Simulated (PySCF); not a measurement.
Trends in electronic spectra. Method used: PySCF, TDDFT CAM-B3LYP/def2-SVPD, vertical, gas phase, core orbitals frozen in the response. Geometries: PBE0-D3(BJ)/def2-SVP; one conformer of each isolated species. Triplets are in the Tamm–Dancoff approximation. Atoms past krypton carry core potentials; spin–orbit coupling is left out.

Problem. Rank by computed lowest singlet excitation energy, lowest first.
A. `[H][Bi]([H])[F]`
B. `FCC(F)(F)C(F)(F)F`
C. `N=C1CCCC1`
D. `C#CC[C@H](C)N`
E. `CC(C#N)(C)C`
F. `c1ccn2cccc2c1`
G. `[SiH3][SiH2]N1CCCC1`
H. `N#C/C(C)=C(\C#C)C=C`

Solution. F (3.93 eV), H (4.53 eV), A (4.92 eV), C (5.32 eV), G (5.56 eV), D (6.49 eV), E (7.73 eV), B (9.45 eV).

```json
{"SMILES": "c1ccn2cccc2c1", "S1 (eV)": "3.93", "HOMO (eV)": "-6.63", "f (S1)": "0.050", "LUMO (eV)": "0.22", "T1 (eV)": "2.80", "gap (eV)": "6.85", "S1 mainly": "H→L (95%)"}
{"SMILES": "C#C/C(C=C)=C(/C)C#N", "S1 (eV)": "4.53", "HOMO (eV)": "-8.21", "f (S1)": "0.498", "LUMO (eV)": "-1.43", "T1 (eV)": "2.39", "gap (eV)": "6.78", "S1 mainly": "H→L (95%)"}
{"SMILES": "[H][Bi]([H])[F]", "S1 (eV)": "4.92", "HOMO (eV)": "-9.38", "f (S1)": "0.014", "LUMO (eV)": "-0.87", "T1 (eV)": "4.20", "gap (eV)": "8.51", "S1 mainly": "H→L (98%)"}
{"SMILES": "N=C1CCCC1", "S1 (eV)": "5.32", "HOMO (eV)": "-8.67", "f (S1)": "0.003", "LUMO (eV)": "1.04", "T1 (eV)": "4.61", "gap (eV)": "9.71", "S1 mainly": "H→L (93%)"}
{"SMILES": "[SiH3][SiH2]N1CCCC1", "S1 (eV)": "5.56", "HOMO (eV)": "-7.70", "f (S1)": "0.013", "LUMO (eV)": "1.04", "T1 (eV)": "5.33", "gap (eV)": "8.74", "S1 mainly": "H→L (90%)"}
{"SMILES": "C#CC[C@H](C)N", "S1 (eV)": "6.49", "HOMO (eV)": "-8.46", "f (S1)": "0.000", "LUMO (eV)": "1.30", "T1 (eV)": "–", "gap (eV)": "9.76", "S1 mainly": "H-1→L+2 (28%)"}
{"SMILES": "CC(C)(C)C#N", "S1 (eV)": "7.73", "HOMO (eV)": "-10.66", "f (S1)": "0.000", "LUMO (eV)": "1.02", "T1 (eV)": "6.36", "gap (eV)": "11.68", "S1 mainly": "H-1/H→L+1/L+2 (≥44%)"}
{"SMILES": "FCC(F)(F)C(F)(F)F", "S1 (eV)": "9.45", "HOMO (eV)": "-11.92", "f (S1)": "0.010", "LUMO (eV)": "1.13", "T1 (eV)": "8.95", "gap (eV)": "13.05", "S1 mainly": "H→L+1 (56%)"}
```

H and L stand for HOMO and LUMO; a dash means that no computed state gives the value. A slash joins orbitals within 0.01 eV of each other, whose weights are summed (≥ marks a lower bound).

Cost: 8 timed runs behind this (TDDFT CAM-B3LYP/def2-SVPD; inputs of 4 to 20 atoms) took 9.7 s to 3.1 min of wall time each (median 1.9 min), on one thread (processor not recorded).
